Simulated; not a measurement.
C₇H₁₉NV⁻, that is V(NEt2)Me3 with one electron more. Total charge -1; triplet. Geometry PBE-D4/def2-SVP, that of the neutral doublet; atoms count from 1.

Cartesian coordinates in Å:
```
V -0.335 -0.686 0.988
N 0.024 0.369 -0.456
C 0.279 1.802 -0.343
C 1.755 2.190 -0.497
C 0.205 -0.248 -1.767
C -0.930 0.054 -2.753
H -0.089 2.133 0.651
H -0.338 2.358 -1.089
H 2.378 1.663 0.253
H 2.150 1.940 -1.503
H 1.885 3.282 -0.353
H 1.184 0.060 -2.207
H 0.277 -1.348 -1.618
H -1.901 -0.294 -2.345
H -1.018 1.141 -2.960
H -0.753 -0.456 -3.723
C -1.315 0.272 2.488
H -1.493 -0.416 3.345
H -2.285 0.702 2.154
H -0.654 1.099 2.837
C 1.522 -1.200 1.630
H 1.325 -1.875 2.497
H 2.118 -0.331 1.987
H 2.115 -1.756 0.872
C -1.391 -2.365 0.535
H -1.667 -2.886 1.480
H -0.732 -3.043 -0.052
H -2.315 -2.162 -0.050
```

The highest occupied level of the charge -1 triplet lies above zero (up to 0.51 eV). By energy differences its removal costs 0.69 eV (vertical, to the charge 0 doublet, at PBE0-D4/def2-TZVP), and other spins of that charge weren't run; self-interaction error and the lack of diffuse functions both raise the level.

**Question.** Estimate the Mulliken populations from the PBE0/def2-TZVP orbitals of the program.

**Answer.** 
```csv
atom,charge (e),spin (α − β),d electrons
V1,1.32,2.17,3.33
N2,-0.42,-0.01,–
C3,-0.10,0.00,–
C4,-0.36,0.00,–
C5,-0.07,0.00,–
C6,-0.36,0.00,–
H7,0.10,0.00,–
H8,0.04,0.00,–
H9,0.12,0.00,–
H10,0.09,0.00,–
H11,0.07,0.00,–
H12,0.04,0.00,–
H13,0.09,0.00,–
H14,0.12,0.00,–
H15,0.09,0.00,–
H16,0.07,0.00,–
C17,-0.84,-0.12,–
H18,0.07,0.01,–
H19,0.07,0.02,–
H20,0.07,0.02,–
C21,-0.83,-0.08,–
H22,0.08,0.01,–
H23,0.07,0.01,–
H24,0.07,0.01,–
C25,-0.85,-0.11,–
H26,0.08,0.01,–
H27,0.07,0.02,–
H28,0.07,0.02,–
```
Mulliken values and Mayer orders depend strongly on the basis.

**Question.** Where does the spin sit?

**Answer.** Summed by element: V 2.17, N -0.01, C -0.31, H 0.14, of 2 unpaired in all. Largest on single atoms: V1 2.17, C17 -0.12, C25 -0.11.

**Question.** And the Mayer bond orders between bonded heavy atoms (over 0.3)?

**Answer.** V1–N2 0.80 (1.82 Å); V1–C17 0.63 (2.03 Å); V1–C21 0.63 (2.03 Å); V1–C25 0.63 (2.04 Å); N2–C3 1.02 (1.46 Å); N2–C5 1.01 (1.46 Å); C3–C4 0.99 (1.53 Å); C5–C6 0.98 (1.53 Å).
